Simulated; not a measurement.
```yaml
crystal:
  periodic: [false, false, false]
  atoms:
    - {symbol: B, position_ang: [-0.136864, 1.057865, -0.508429]}
    - {symbol: C, position_ang: [0.128713, -0.438495, -0.219877]}
    - {symbol: N, position_ang: [0.086460, -1.036325, 0.940331]}
    - {symbol: F, position_ang: [0.440065, -1.286699, -1.175421]}
    - {symbol: H, position_ang: [-1.033288, 1.073754, -1.331110]}
    - {symbol: H, position_ang: [-0.405447, 1.619434, 0.531603]}
    - {symbol: H, position_ang: [0.877293, 1.463538, -1.045587]}
    - {symbol: H, position_ang: [0.275361, -2.022117, 1.046418]}
    - {symbol: H, position_ang: [-0.143695, -0.477054, 1.744871]}
basis:
  gaussian: {orbitals: ANO-RCC-VTZP}
magnetization: {spin_polarized: true, initial_magnetization: 2}
hamiltonian: {xc: {name: HSE06}}
scf: {lower_state_search: full}
output: {forces: true}
```

```sh
$ dft run in.yaml --threads 2 --pin off --events-out ev --progress --plain --max-ram 4352MiB
```

Shortened log:

```
Functional definition: HSE06
1240 factors; their error is unknown
102 factors; integrals over basis functions are off by at most 8.3e-7 eV
mean field evaluation 1: about -5985.2845 eV, gradient 4.5e1 eV
mean field evaluation 2: about -5966.8198 eV, gradient 7.8e1 eV
mean field evaluation 4: about -5992.6263 eV, gradient 2.1e1 eV
mean field evaluation 8: about -5995.3822 eV, gradient 4.2e-1 eV
mean field evaluation 16: about -5995.3922 eV, gradient 1.1e-2 eV
mean field evaluation 32: about -5995.3922 eV, gradient 1.6e-5 eV
mean field -5995.39221865 eV, -220.3266002127 hartree, gradient 1.7e-5 eV, S^2 2.012558; 15 other end points of the search recorded, 0 dependent functions left out
reference -5995.39229594 eV, -220.3266030528 hartree; 17, 15 occupied and 173, 175 virtual orbitals, 1240 factors
Total energy: -5995.39229594 eV, -220.3266030528 hartree
Relativity: scalar
Atom 0 at    -0.136864     1.057865    -0.508429 Å, force    -0.159857    -2.124532     3.495783 eV/Å
Atom 1 at     0.128713    -0.438495    -0.219877 Å, force    -0.289536     3.402090    -2.760056 eV/Å
Atom 2 at     0.086460    -1.036325     0.940331 Å, force    -0.236584    -2.072358     4.685732 eV/Å
Atom 3 at     0.440065    -1.286699    -1.175421 Å, force     0.564436    -1.530867    -1.750762 eV/Å
Atom 4 at    -1.033288     1.073754    -1.331110 Å, force    -0.214217     1.107657    -1.789629 eV/Å
Atom 5 at    -0.405447     1.619434     0.531603 Å, force     0.019877     0.140738    -0.291415 eV/Å
Atom 6 at     0.877293     1.463538    -1.045587 Å, force     0.313618     1.205400    -1.728258 eV/Å
Atom 7 at     0.275361    -2.022117     1.046418 Å, force    -0.055109     0.171536     0.088369 eV/Å
Atom 8 at    -0.143695    -0.477054     1.744871 Å, force     0.057372    -0.299663     0.050235 eV/Å
Dipole moment:    -0.016455    -0.257344     0.517921 e Å
```

Run time 80 s (2 threads of an Arm Neoverse V1 on a shared host); peak host memory 0.88 GiB.
